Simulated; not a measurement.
Reactions of CH$_{9}$N$_{3}$Si (`NC[SiH](N)N`).

Isolated molecules relaxed with PBE0-D4/def2-TZVP; ΔE leaves out vibrations. CCSD(T)/CBS is the MP2 limit (def2-TZVPP, def2-QZVPP) plus CCSD(T) − MP2 in def2-TZVPP, frozen cores. This one scheme is used for every species. Functionals use def2-TZVPP. Each species was taken in one conformer, which may not be the lowest.

| reaction | ωB97M-V (eV) | HF/CBS(def2) (eV) |
| --- | --- | --- |
| `NC[SiH](N)N` + `CSC(C)F` → `C[SiH](N)CN` + `CSC(N)F` | 0.59 | 0.68 |
| `NC[SiH](N)N` + CH₄ → `C[SiH](N)CN` + NH₃ | 0.62 | 0.71 |
| `NC[SiH](N)N` + `[SiH3]N[SiH2][SiH2]Cl` → `N[SiH](N)N[SiH3]` + `NC[SiH2][SiH2]Cl` | -0.31 | -0.35 |
| `NC[SiH](N)N` + H₂ → `NC[SiH2]N` + NH₃ | 0.41 | 0.24 |
| `NC[SiH](N)N` + CH₃OH → `N[SiH](N)O` + `CCN` | -1.99 | -2.13 |

(1) Give the CCSD(T)/CBS values in the same order. (An estimate is asked.)

Largest T1 diagnostic: 0.011, for `CSC(N)F`.

Answers

(1) Computed: 0.65, 0.62, -0.31, 0.41, -2.03 eV.

Wall times of runs on species here: CCSD(T)/def2-TZVPP single point (14 runs), 0.1 s to 17 min each. They ran on 2 to 4 threads of various AMD EPYC, Arm Neoverse and Intel Xeon processors (where recorded). Some shared hosts; development build.
